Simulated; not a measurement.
Born–Oppenheimer molecular dynamics of CH8ClNSi (12 atoms, charge 0, multiplicity 1). It starts from a rough guess of a transition structure, not a stationary point.

Method: UKS BLYP-D4/6-31G.

```
ensemble                      : NVE (velocity Verlet)
time step                     : 0.5 fs
steps asked                   : 100
starting velocities drawn for : 1000 K
seed                          : 908400
```

Frames 0.5 fs apart, positions in Å, forces in eV/Å.

Velocities at 0.0 fs (Å/ps):

```
Si -7.27 1.15 1.20
Cl 2.31 -1.60 -3.71
H 32.10 -17.33 59.62
H 0.77 -18.00 -8.48
N 1.89 8.60 0.07
H -28.92 -11.67 -10.52
C 15.29 -6.28 3.38
H -61.98 -21.87 4.17
H 37.36 32.93 15.04
H -20.88 -19.68 19.40
H -29.58 -3.75 -26.24
H -15.73 38.99 2.87
```

```xyz
12
Properties=species:S:1:pos:R:3:forces:R:3 time_fs=0.0 energy_less_start_eV=0.000 T=1000
Si -0.747 -0.026 0.328 -0.71 1.11 -0.28
Cl 0.325 -2.276 0.231 0.86 -1.50 -0.13
H -1.912 -0.821 -0.029 -0.68 -0.45 -0.31
H -1.250 1.365 0.240 -0.23 0.76 -0.21
N 0.129 0.150 1.785 0.07 -0.29 1.20
H 0.593 -0.862 -0.774 -0.11 1.16 -0.65
C 0.519 0.377 -1.399 0.29 -1.17 0.28
H 0.512 -0.650 2.259 0.45 -0.51 0.18
H -0.099 0.898 2.418 0.06 0.79 0.17
H 0.983 1.248 -0.955 0.21 0.34 0.33
H 1.268 -0.051 -2.076 0.28 -0.32 -0.22
H -0.319 0.649 -2.027 -0.50 0.08 -0.36
12
Properties=species:S:1:pos:R:3:forces:R:3 time_fs=0.5 energy_less_start_eV=0.015 T=989
Si -0.751 -0.025 0.328 -0.38 1.17 -0.10
Cl 0.326 -2.277 0.229 0.86 -1.52 -0.11
H -1.897 -0.830 0.000 -0.96 -0.61 -0.40
H -1.250 1.357 0.236 -0.28 0.90 -0.25
N 0.130 0.154 1.785 -0.02 -0.08 1.47
H 0.578 -0.867 -0.780 -0.05 1.19 -0.64
C 0.527 0.373 -1.398 -0.62 -1.16 -0.15
H 0.481 -0.661 2.262 0.46 -0.42 0.18
H -0.080 0.915 2.426 0.15 0.42 -0.15
H 0.973 1.238 -0.945 0.46 0.55 0.44
H 1.253 -0.054 -2.090 0.44 -0.34 -0.29
H -0.328 0.668 -2.026 -0.05 -0.10 -0.02
12
Properties=species:S:1:pos:R:3:forces:R:3 time_fs=1.0 energy_less_start_eV=0.049 T=963
Si -0.754 -0.025 0.329 -0.12 1.22 0.08
Cl 0.327 -2.278 0.228 0.85 -1.54 -0.09
H -1.884 -0.841 0.028 -1.20 -0.74 -0.46
H -1.251 1.351 0.231 -0.32 1.01 -0.29
N 0.131 0.159 1.786 -0.07 0.06 1.76
H 0.564 -0.868 -0.788 0.01 1.22 -0.63
C 0.534 0.370 -1.396 -1.39 -1.11 -0.54
H 0.452 -0.674 2.264 0.43 -0.23 0.13
H -0.061 0.934 2.434 0.22 0.03 -0.46
H 0.964 1.230 -0.934 0.67 0.69 0.52
H 1.240 -0.057 -2.104 0.56 -0.33 -0.32
H -0.337 0.688 -2.026 0.36 -0.29 0.28
12
Properties=species:S:1:pos:R:3:forces:R:3 time_fs=1.5 energy_less_start_eV=0.091 T=931
Si -0.758 -0.024 0.329 0.07 1.25 0.24
Cl 0.329 -2.279 0.226 0.84 -1.54 -0.07
H -1.874 -0.853 0.056 -1.38 -0.82 -0.49
H -1.252 1.347 0.225 -0.35 1.08 -0.32
N 0.132 0.163 1.786 -0.09 0.10 2.04
H 0.549 -0.867 -0.797 0.07 1.25 -0.62
C 0.542 0.366 -1.395 -1.99 -1.03 -0.87
H 0.423 -0.687 2.268 0.39 0.03 0.06
H -0.042 0.952 2.440 0.26 -0.32 -0.73
H 0.956 1.224 -0.922 0.83 0.75 0.55
H 1.228 -0.061 -2.119 0.64 -0.29 -0.31
H -0.344 0.706 -2.024 0.70 -0.46 0.52
12
Properties=species:S:1:pos:R:3:forces:R:3 time_fs=2.0 energy_less_start_eV=0.129 T=902
Si -0.762 -0.023 0.330 0.16 1.24 0.39
Cl 0.330 -2.280 0.224 0.82 -1.53 -0.04
H -1.867 -0.867 0.082 -1.47 -0.84 -0.50
H -1.254 1.347 0.218 -0.36 1.09 -0.35
N 0.133 0.167 1.788 -0.09 0.07 2.26
H 0.534 -0.863 -0.807 0.13 1.28 -0.61
C 0.548 0.362 -1.393 -2.39 -0.88 -1.14
H 0.396 -0.700 2.271 0.36 0.32 -0.03
H -0.021 0.970 2.444 0.27 -0.62 -0.94
H 0.951 1.219 -0.908 0.93 0.70 0.52
H 1.217 -0.065 -2.134 0.66 -0.21 -0.26
H -0.350 0.724 -2.021 0.96 -0.61 0.69
12
Properties=species:S:1:pos:R:3:forces:R:3 time_fs=2.5 energy_less_start_eV=0.154 T=883
Si -0.766 -0.022 0.331 0.15 1.20 0.54
Cl 0.331 -2.281 0.222 0.80 -1.51 -0.02
H -1.864 -0.884 0.107 -1.47 -0.79 -0.49
H -1.257 1.348 0.211 -0.35 1.05 -0.38
N 0.134 0.172 1.789 -0.10 -0.04 2.40
H 0.520 -0.855 -0.819 0.19 1.31 -0.59
C 0.555 0.358 -1.392 -2.60 -0.68 -1.34
H 0.370 -0.712 2.274 0.34 0.61 -0.12
H -0.001 0.986 2.447 0.26 -0.84 -1.07
H 0.948 1.216 -0.893 0.97 0.54 0.43
H 1.208 -0.070 -2.150 0.65 -0.11 -0.16
H -0.354 0.740 -2.016 1.15 -0.74 0.80
12
Properties=species:S:1:pos:R:3:forces:R:3 time_fs=3.0 energy_less_start_eV=0.161 T=878
Si -0.769 -0.021 0.331 0.05 1.11 0.68
Cl 0.333 -2.283 0.220 0.76 -1.48 0.00
H -1.864 -0.902 0.131 -1.39 -0.67 -0.46
H -1.261 1.352 0.203 -0.32 0.96 -0.39
N 0.135 0.176 1.791 -0.12 -0.18 2.44
H 0.506 -0.845 -0.833 0.24 1.33 -0.58
C 0.561 0.354 -1.391 -2.65 -0.43 -1.49
H 0.344 -0.723 2.277 0.34 0.88 -0.20
H 0.021 1.000 2.446 0.24 -0.99 -1.13
H 0.947 1.214 -0.877 0.97 0.30 0.29
H 1.201 -0.076 -2.167 0.60 0.02 -0.03
H -0.355 0.754 -2.010 1.26 -0.84 0.86
12
Properties=species:S:1:pos:R:3:forces:R:3 time_fs=3.5 energy_less_start_eV=0.148 T=888
Si -0.773 -0.019 0.332 -0.13 0.98 0.82
Cl 0.334 -2.284 0.218 0.73 -1.44 0.03
H -1.868 -0.922 0.154 -1.23 -0.49 -0.42
H -1.266 1.359 0.193 -0.28 0.83 -0.40
N 0.136 0.180 1.793 -0.16 -0.36 2.38
H 0.493 -0.831 -0.848 0.29 1.32 -0.55
C 0.566 0.349 -1.390 -2.57 -0.14 -1.60
H 0.319 -0.732 2.279 0.37 1.09 -0.25
H 0.043 1.012 2.443 0.19 -1.05 -1.12
H 0.948 1.214 -0.860 0.93 0.00 0.10
H 1.195 -0.081 -2.183 0.54 0.15 0.13
H -0.353 0.767 -2.001 1.31 -0.90 0.87
12
Properties=species:S:1:pos:R:3:forces:R:3 time_fs=4.0 energy_less_start_eV=0.118 T=910
Si -0.777 -0.018 0.333 -0.35 0.81 0.97
Cl 0.336 -2.286 0.216 0.68 -1.38 0.06
H -1.874 -0.943 0.175 -1.03 -0.26 -0.38
H -1.271 1.367 0.183 -0.22 0.66 -0.40
N 0.136 0.184 1.796 -0.22 -0.55 2.21
H 0.481 -0.814 -0.864 0.33 1.29 -0.51
C 0.571 0.345 -1.390 -2.39 0.17 -1.68
H 0.295 -0.738 2.281 0.41 1.24 -0.27
H 0.066 1.022 2.438 0.15 -1.02 -1.04
H 0.952 1.212 -0.843 0.87 -0.31 -0.10
H 1.190 -0.086 -2.200 0.47 0.29 0.30
H -0.348 0.777 -1.991 1.29 -0.93 0.83
12
Properties=species:S:1:pos:R:3:forces:R:3 time_fs=4.5 energy_less_start_eV=0.079 T=940
Si -0.780 -0.017 0.334 -0.61 0.63 1.13
Cl 0.338 -2.288 0.214 0.63 -1.32 0.09
H -1.883 -0.965 0.196 -0.81 0.00 -0.34
H -1.277 1.377 0.172 -0.15 0.47 -0.39
N 0.137 0.188 1.799 -0.31 -0.75 1.94
H 0.469 -0.794 -0.881 0.37 1.20 -0.45
C 0.575 0.341 -1.390 -2.13 0.49 -1.74
H 0.272 -0.741 2.282 0.48 1.31 -0.25
H 0.088 1.029 2.429 0.10 -0.90 -0.89
H 0.957 1.211 -0.827 0.81 -0.61 -0.29
H 1.187 -0.090 -2.216 0.41 0.41 0.45
H -0.340 0.785 -1.978 1.21 -0.93 0.75
12
Properties=species:S:1:pos:R:3:forces:R:3 time_fs=5.0 energy_less_start_eV=0.038 T=971
Si -0.784 -0.015 0.335 -0.86 0.43 1.30
Cl 0.339 -2.289 0.212 0.57 -1.24 0.12
H -1.894 -0.986 0.216 -0.58 0.26 -0.31
H -1.283 1.389 0.160 -0.08 0.27 -0.38
N 0.138 0.192 1.802 -0.42 -0.95 1.57
H 0.458 -0.771 -0.899 0.39 1.04 -0.36
C 0.579 0.337 -1.391 -1.79 0.83 -1.79
H 0.250 -0.741 2.282 0.55 1.31 -0.20
H 0.112 1.033 2.419 0.06 -0.70 -0.68
H 0.965 1.208 -0.811 0.74 -0.88 -0.48
H 1.184 -0.093 -2.230 0.35 0.52 0.59
H -0.329 0.790 -1.964 1.06 -0.88 0.62
12
Properties=species:S:1:pos:R:3:forces:R:3 time_fs=5.5 energy_less_start_eV=0.003 T=998
Si -0.788 -0.014 0.336 -1.09 0.23 1.47
Cl 0.341 -2.291 0.211 0.51 -1.16 0.14
H -1.907 -1.007 0.235 -0.35 0.52 -0.28
H -1.289 1.401 0.147 -0.01 0.06 -0.35
N 0.139 0.196 1.806 -0.55 -1.13 1.12
H 0.448 -0.746 -0.919 0.39 0.76 -0.23
C 0.583 0.333 -1.391 -1.39 1.20 -1.85
H 0.230 -0.738 2.282 0.62 1.23 -0.12
H 0.135 1.036 2.407 0.03 -0.43 -0.43
H 0.974 1.202 -0.796 0.67 -1.10 -0.63
H 1.183 -0.095 -2.243 0.32 0.61 0.70
H -0.315 0.794 -1.948 0.85 -0.79 0.45
```

Of the whole run (50 fs, mean temperature of the second half 1966 K): The conserved energy stayed within 0.4 meV per atom of its start (net change 0.23 meV per atom), so the integration is sound. The system heated up, since it started high on the potential surface and ran downhill. A run of 0.05 ps of so small a system gives no equilibrium averages. The orbitals stay closed-shell, which can raise the energy where a bond breaks towards radicals; this wasn't checked here. Limits of this set-up: no polarisation functions.

Run time: 20 min on 1 thread of AMD EPYC (Zen 3), on a shared host, peak memory 0.14 GiB.
